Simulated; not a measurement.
All-electron atom: Fm II in [Rn] 5f10 7s1 7p2 (not the ground configuration).

Calculated with a radial shooting solver on a logarithmic mesh with Libxc functionals: scalar-relativistic Kohn-Sham, r2SCAN, spin-unpolarised, spherical densities, finite nucleus; meta-GGA in the generalised Kohn-Sham scheme; Fermi nuclear charge, rms radius 5.89 fm (estimated from 0.836 A^(1/3) + 0.57 fm).

Energy parts (hartree):
| part | energy |
|---|---|
| total | -34695.6683 |
| kinetic | 42395.8618 |
| electron-nucleus | -89218.5673 |
| Hartree | 12676.3739 |
| exchange-correlation | -549.3367 |

Orbitals (lengths in bohr, moments of r in powers of bohr; r(max) is where P^2 peaks; r(90%) holds 90 % of the orbital's charge):
| orbital | occ. | eigenvalue (hartree) | <1/r> | r(max) | r(90%) |
|---|---|---|---|---|---|
| 1s | 2 | -5245.443 | 143.7 | 0.006917 | 0.0225 |
| 2s | 2 | -1015.804 | 33.97 | 0.04224 | 0.0790 |
| 2p | 6 | -816.6002 | 26.92 | 0.03707 | 0.0789 |
| 3s | 2 | -264.4265 | 12.41 | 0.1203 | 0.191 |
| 3p | 6 | -210.0173 | 10.46 | 0.1252 | 0.204 |
| 3d | 10 | -168.6416 | 9.591 | 0.1029 | 0.193 |
| 4s | 2 | -71.50966 | 5.435 | 0.2669 | 0.399 |
| 4p | 6 | -53.75216 | 4.673 | 0.2892 | 0.439 |
| 4d | 10 | -37.90522 | 4.212 | 0.2917 | 0.464 |
| 4f | 14 | -21.90620 | 3.868 | 0.2500 | 0.467 |
| 5s | 2 | -17.15604 | 2.503 | 0.5442 | 0.800 |
| 5p | 6 | -11.48718 | 2.132 | 0.6085 | 0.912 |
| 5d | 10 | -6.03419 | 1.799 | 0.6768 | 1.07 |
| 6s | 2 | -3.04211 | 1.083 | 1.133 | 1.74 |
| 6p | 6 | -1.65067 | 0.8535 | 1.360 | 2.18 |
| 5f | 10 | -1.02409 | 1.281 | 0.8121 | 1.61 |
| 7s | 1 | -0.52306 | 0.3995 | 2.782 | 4.52 |
| 7p | 2 | -0.29920 | 0.3018 | 3.638 | 5.81 |

The highest occupied level is 7p at -8.142 eV. The electron density at the nucleus is 1.368e+07 e/bohr^3 (large components only). The density falls to 0.001 e/bohr^3 at r = 5.33 bohr.

The calculation behind this needed 0.13 s on one thread (processor not recorded).
